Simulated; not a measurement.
Reactions of CH7BO2Si, SMILES `CB(O)[SiH2]O`.

Calculated with an electronic-structure code (gas phase, PBE0-D4/def2-TZVP geometries, no zero-point term in ΔE). CCSD(T)/CBS adds triple-zeta CCSD(T) − MP2 to the extrapolated MP2 energy (def2 sets, frozen cores). This one scheme is used for every species. Functionals use def2-TZVPP. Elements past krypton have def2 core potentials. For Nb outer-core shells are correlated without core-valence functions, which leaves a few kJ/mol of doubt a bond. Each species was taken in one conformer, which may not be the lowest.

| reaction | r2SCAN-D4 (kcal/mol) |
| --- | --- |
| `CB(O)[SiH2]O` + `[NH2][Nb](=[O])([OH])[Cl]` → `CB(Cl)[SiH2]O` + `[NH2][Nb](=[O])([OH])[OH]` | 23.8 |
| `CB(O)[SiH2]O` + `OCS` → `CB(O)SCO` + `O[SiH3]` | -24.1 |
| `CB(O)[SiH2]O` + CH₃SH → `CSB(C)O` + `O[SiH3]` | -22.1 |
| `CB(O)[SiH2]O` + `C[S][AlH][Cl]` → `O[SiH2][AlH][Cl]` + `CSB(C)O` | 5.7 |
| `CB(O)[SiH2]O` + `N[SiH](O)F` → `O[SiH2]N[SiH](O)F` + `CBO` | -21.4 |
| `CB(O)[SiH2]O` + `CO[SiH](C)F` → `C[SiH](F)O[SiH2]O` + `CB(C)O` | -59.5 |
| `CB(O)[SiH2]O` + H–F → `O[SiH2]B(O)F` + CH₄ | -34.4 |
| `CB(O)[SiH2]O` + `C[SiH2][SiH]([AlH2])Cl` → `CB(O)[SiH2][AlH2]` + `C[SiH2][SiH](O)Cl` | -4.7 |
| `CB(O)[SiH2]O` + `C=CC(C)=O` → `CB(O)[SiH3]` + `CC(=O)/C=C\O` | 18.8 |
| `CB(O)[SiH2]O` + `F[SiH](F)S` → `O[SiH2]S[SiH](F)F` + `CBO` | -22.6 |

Give the CCSD(T)/CBS values in the same order. (Best estimate.)

The program gave: 23.7, -23.2, -21.7, 6.5, -22.7, -60.5, -32.1, -3.6, 26.2, -22.7 kcal/mol.

Largest T1 diagnostic: 0.022, for `[NH2][Nb](=[O])([OH])[OH]`.

Wall times of runs on species here (2 to 13 atoms): PBE0-D4/def2-TZVPP single point (28 runs), 0.15 to 14 s each on 2 to 4 threads, plus one NVIDIA H100 GPU for 3 of the runs; PBE0-D4/def2-TZVP vibrational analysis (21 runs), 1.2 s to 3.4 min each on 2 to 4 threads. They ran on various AMD EPYC, Arm Neoverse and Intel Xeon processors (where recorded). Some hosts and some GPUs were shared, so the times are rough. The program was a development build.
